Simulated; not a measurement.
A nudged elastic band was laid between two geometries of C2H7In + FH (12 atoms, charge 0, multiplicity 1).

All numbers below come from UKS PBE0-D4/def2-mTZVP.

* movable images: 7
* climbing image: from the first iteration
* spring: 5.0 eV/Å²
* optimiser: lbfgs
* start path: through a guess of the saddle point
* force threshold: 0.05 eV/Å
* iteration limit: 60
* end points: relaxed

Image 0:

```xyz
12
Properties=species:S:1:pos:R:3
In 0.027 0.265 0.297
H 1.258 0.737 1.511
C 0.080 1.364 -1.554
C -1.418 -1.197 0.938
H 2.349 -0.417 0.958
F 2.447 -1.097 0.308
H -0.660 0.996 -2.266
H 1.070 1.286 -2.007
H -0.116 2.424 -1.371
H -2.165 -0.727 1.583
H -0.934 -1.988 1.512
H -1.937 -1.644 0.090
```

Image 8:

```xyz
12
Properties=species:S:1:pos:R:3
In -0.024 -0.337 -0.356
H 1.683 0.877 1.889
C 0.187 1.369 -1.630
C -1.385 -1.313 0.974
H 2.060 0.328 1.550
F 1.646 -1.430 -0.473
H -0.437 1.269 -2.519
H 1.229 1.446 -1.939
H -0.103 2.285 -1.113
H -2.049 -0.605 1.469
H -0.811 -1.857 1.724
H -1.996 -2.031 0.424
```

(1) What changes between the two ends?

(2) Give the energies along the band, and the barrier.

(3) What is the geometry of the highest image?

Results:

(1) Bonds broken: In1–H2, H5–F6. Bonds formed: In1–F6, H2–H5. C2H7In + FH becomes C2H6FIn + H2.

(2) The run converged. The highest image is number 5 of 0 to 8, 7.3 kcal/mol above the first end and 19.6 kcal/mol above the last; the last end lies 12.3 kcal/mol below the first. The order of the point at the top wasn't checked. The orbitals were unrestricted but ended closed-shell.

```json
{"image": "0", "path coordinate (Å)": "0.00", "energy (kcal/mol)": "0.0", "In1–H2 (Å)": "1.79", "H5–F6 (Å)": "0.95", "In1–F6 (Å)": "2.78"}
{"image": "1", "path coordinate (Å)": "0.46", "energy (kcal/mol)": "0.0", "In1–H2 (Å)": "1.80", "H5–F6 (Å)": "0.95", "In1–F6 (Å)": "2.77"}
{"image": "2", "path coordinate (Å)": "0.91", "energy (kcal/mol)": "0.2", "In1–H2 (Å)": "1.79", "H5–F6 (Å)": "0.95", "In1–F6 (Å)": "2.87"}
{"image": "3", "path coordinate (Å)": "1.37", "energy (kcal/mol)": "0.2", "In1–H2 (Å)": "1.80", "H5–F6 (Å)": "0.95", "In1–F6 (Å)": "2.72"}
{"image": "4", "path coordinate (Å)": "1.83", "energy (kcal/mol)": "1.6", "In1–H2 (Å)": "1.84", "H5–F6 (Å)": "0.97", "In1–F6 (Å)": "2.54"}
{"image": "5", "path coordinate (Å)": "2.28", "energy (kcal/mol)": "7.3", "In1–H2 (Å)": "2.03", "H5–F6 (Å)": "1.19", "In1–F6 (Å)": "2.27"}
{"image": "6", "path coordinate (Å)": "2.95", "energy (kcal/mol)": "-8.0", "In1–H2 (Å)": "2.45", "H5–F6 (Å)": "1.87", "In1–F6 (Å)": "2.04"}
{"image": "7", "path coordinate (Å)": "3.61", "energy (kcal/mol)": "-12.2", "In1–H2 (Å)": "2.96", "H5–F6 (Å)": "2.50", "In1–F6 (Å)": "2.00"}
{"image": "8", "path coordinate (Å)": "4.26", "energy (kcal/mol)": "-12.3", "In1–H2 (Å)": "3.07", "H5–F6 (Å)": "2.71", "In1–F6 (Å)": "2.00"}
```

(3) 
```xyz
12
Properties=species:S:1:pos:R:3
In 0.008 0.039 0.051
H 1.449 0.531 1.391
C 0.181 1.440 -1.552
C -1.367 -1.266 1.036
H 1.903 -0.224 0.884
F 1.980 -1.078 0.058
H -0.515 1.214 -2.361
H 1.200 1.404 -1.937
H -0.020 2.452 -1.196
H -2.300 -0.755 1.279
H -0.919 -1.642 1.955
H -1.599 -2.115 0.391
```

Time of the run: 30 min on 4 threads of Arm Neoverse N1 (shared host), peak memory 0.41 GiB.
